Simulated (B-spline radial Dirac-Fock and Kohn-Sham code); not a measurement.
How the binding energies of Cl⁵⁺ add up

System: Cl⁵⁺, [Ne] 3s2, inside a Watson sphere of charge -5 and radius 2 Å (a model of the Madelung potential; inside it an electron's potential energy is raised by 36.0 eV); nuclear rms radius 3.3654 fm (A = 35).

Level of theory: Dirac-Fock energy differences between relaxed states, corrected for Breit and QED terms; a radial finite-basis atomic code. Correlation energy is missing from these numbers. Energies are counted from the vacuum level.

All terms are in eV, carry their sign (relaxation lowers the binding energy) and add up to the binding energy; ⟨r⟩ is the mean radius of the orbital in the initial state.

```tsv
subshell	−ε (Koopmans)	relaxation	Breit	QED	binding energy	⟨r⟩ (bohr)
K	2917.4	-23.06	-1.94	-0.82	2891.6	0.091
L1	338.7	-3.64	-0.10	-0.07	334.9	0.437
L2	268.9	-4.66	-0.17	0.01	264.1	0.401
L3	267.1	-4.61	-0.10	0.01	262.4	0.403
M1	59.17	-0.18	-0.01	-0.01	58.96	1.323
```

For the deepest level, K (1s), the Breit terms make up -0.067 % of the binding energy, QED -0.028 % and orbital relaxation -0.797 %.

Spin-orbit splittings: 2p 1.66 eV.

Values without a named source are computed, but for edge energies of neutral atoms, which are taken from tables.
